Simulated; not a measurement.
A set of 12 reactions (substitution), with CCSD(T)/CBS values in kJ/mol:

| reaction | ΔE |
| --- | --- |
| `ClC1=C(Br)C1` + HCl → `ClC1=C(Cl)C1` + HBr | 9.7 |
| `CC(C)(C)S` + `[NH2][Zr]([F])([F])[F]` → `CC(C)(C)[NH][Zr]([F])([F])[F]` + H₂S | 3.0 |
| `CC(O)CCO` + `B[SeH]` → `B[Se]C(C)O` + `CCO` | 9.0 |
| `NCO[SiH](O)F` + `PS` → `NCSP` + `O[SiH](O)F` | -33.1 |
| `N#CC(F)Br` + H–F → `FC(F)Br` + `C#N` | 11.2 |
| `CCC#CF` + H₂S → `FC#CS` + `CC` | 28.3 |
| `C=C[SiH]([SiH3])[SiH3]` + `C=C(N)S` → `C=CNC(=C)S` + `[SiH3][SiH2][SiH3]` | 35.4 |
| `B[C](=C)[AlH][F]` + HBr → `BC(=C)Br` + `[F][AlH2]` | 53.0 |
| `CB(N)O[SiH3]` + `OC[SeH]` → `C[Se]CO` + `NBO[SiH3]` | 36.5 |
| `BC(=C)CC` + `NCF` → `BC(=C)NCF` + `CC` | 5.0 |
| `OC(F)[SiH2]Br` + `C[SeH]` → `C[Se]C(O)F` + `[SiH3]Br` | 16.9 |
| `CC(F)OCF` + H–F → `FCF` + `CC(O)F` | 15.3 |

Gas-phase electronic energies from the program, PBE0-D4/def2-TZVP geometries. CCSD(T)/CBS is the MP2 limit (def2-TZVPP, def2-QZVPP) plus CCSD(T) − MP2 in def2-TZVPP, frozen cores. This one scheme is used for every species. DFT in def2-TZVPP. B3LYP here is the variant with VWN-RPA as its local correlation; programs differ in this. def2 core potentials past Kr. For Br, Se, Zr outer-core shells are correlated without core-valence functions, which leaves a few kJ/mol of doubt a bond. Scalar relativity is left out up to krypton. Each species was taken in one conformer, which may not be the lowest.

Task: Give the mean, mean absolute and largest difference (level minus CCSD(T)/CBS, kJ/mol) for: r2SCAN-D4, PBE0-D4, B3LYP-D4, ωB97M-V, B2PLYP, r2SCAN, B3LYP, HF/def2-TZVPP, MP2/def2-TZVPP, SCS-MP2/def2-TZVPP, HF/def2-QZVPP, HF/CBS(def2), MP2/CBS(def2), CCSD/CBS(def2). (An estimate is asked.)

Result: the program gave:
| level | mean | mean absolute | largest |
| --- | --- | --- | --- |
| r2SCAN-D4 | -4.9 | 6.1 | -12.4 |
| PBE0-D4 | -3.1 | 4.4 | -11.6 |
| B3LYP-D4 | -3.7 | 5.4 | -10.2 |
| ωB97M-V | -1.5 | 4.2 | -11.8 |
| B2PLYP | -3.0 | 4.8 | -9.7 |
| r2SCAN | -5.1 | 6.6 | -13.3 |
| B3LYP | -4.3 | 7.8 | -15.6 |
| HF/def2-TZVPP | 0.3 | 8.5 | -23.6 |
| MP2/def2-TZVPP | -0.9 | 3.0 | 7.0 |
| SCS-MP2/def2-TZVPP | -1.3 | 2.8 | -5.7 |
| HF/def2-QZVPP | 0.5 | 8.5 | -23.6 |
| HF/CBS(def2) | 0.5 | 8.5 | -23.5 |
| MP2/CBS(def2) | -0.3 | 3.8 | 9.8 |
| CCSD/CBS(def2) | 1.1 | 1.8 | 3.8 |

The largest T1 diagnostic in the set is 0.017, for `[NH2][Zr]([F])([F])[F]` (customary mark 0.02).

CCSD(T)/CBS is a level of theory with its own doubt, and the functionals carry their triple-zeta basis error, so these figures describe this set and don't rank the functionals.

Wall-clock times of runs on species here (2 to 19 atoms): PBE0-D4/def2-TZVPP single point (44 runs), 0.15 to 12 s each on 2 to 5 threads, plus one NVIDIA H100 GPU for 3 of the runs; B97M-V/def2-TZVPP single point (36 runs), 0.45 to 19 s each on 2 to 5 threads, plus one NVIDIA H100 GPU for one of the runs; MP2/def2-QZVPP single point (32 runs), 3.2 to 53 s each on 2 to 5 threads, plus one NVIDIA H100 GPU for 3 of the runs; PBE0-D4/def2-TZVP vibrational analysis (35 runs), 1.2 s to 5.1 min each on 2 to 4 threads. They ran on various AMD EPYC, Arm Neoverse and Intel Xeon processors (where recorded). Some hosts and some GPUs were shared, and the program was a development build.
